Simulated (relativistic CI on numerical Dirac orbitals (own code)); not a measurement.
## Md¹⁷⁺: sensitivity of the levels to the model

Base calculation: Dirac-Coulomb-Breit CI, orbitals from a KLI potential per configuration, QED by a radiative potential, unscaled Slater integrals.

Configurations in the expansion (outside the closed core [Xe] 4f14 5d10): 5f4 6s2, 5f3 6s2 6p, 5f6, 5f4 6s 6p, 5f2 6s2 6p 7s, 5f3 6s2 7s, 5f2 6s2 6p2, 5f 6s2 6p3, 5f2 6s 6p3, 5f 6s2 6p2 7s. Double excitations out of closed p, d and f shells are left out; levels of such configurations are missing from the list, as are those of other unlisted configurations, and high levels can miss mixing partners.

Variants: (1) configuration mixing switched off; (2) Breit term removed. Shifts of the energy above 5f4 6s2 5I_4, in cm⁻¹, for the lowest level and the first level of each name with at least 55 % of one term (blank where a level changes its place among those of its configuration and J or its character, or is not in the variant):

| Level | Base | Δ(1) | Δ(2) |
| --- | --- | --- | --- |
| 5f4 6s2 5I_4 | 0.0 | 0.0 | 0.0 |
| 5f4 6s2 5I_5 | 16560.2 | -1387.1 | +1073.3 |
| 5f4 6s2 5I_6 | 27243.0 | -1316.1 | +1617.8 |
| 5f4 6s2 5F_1 | 27864.6 | +2631.2 | +335.3 |
| 5f4 6s2 3K_6 | 45286.5 | +58.1 | +1405.8 |
| 5f4 6s2 5D_1 | 64191.0 | -47.4 | +123.3 |
| 5f4 6s2 3M_9 | 66677.2 | -334.9 | +2080.6 |

At this charge transitions that keep the count of f electrons are usually good to a few per cent. Terms inside the open d or f shell come out 10 to 20 % too wide with unscaled integrals. Levels that differ in their count of f electrons can be misplaced by several ten thousand cm⁻¹, since the correlation energy of f electrons is missing or only estimated; rates across such gaps can be off by orders of magnitude.

Ionisation energy from one configuration of each of the two ions, the ground ones as tabulated or assumed: base 339.494 eV. The NIST ASD value (theoretical) is 360 ± 17 eV. The gap of more than 2 % comes from missing correlation, or from a tabulated value that is itself an estimate.

LS names give the leading component of a level, which can be under half, so a name can repeat, a term be missing and a line seem to break the LS rules.

Cost: 3 timed runs behind this took 2.2 to 2.4 s of wall time each, on one thread of Intel Xeon Platinum 8375C (Ice Lake). The hosts were shared with other jobs, which can slow a run.
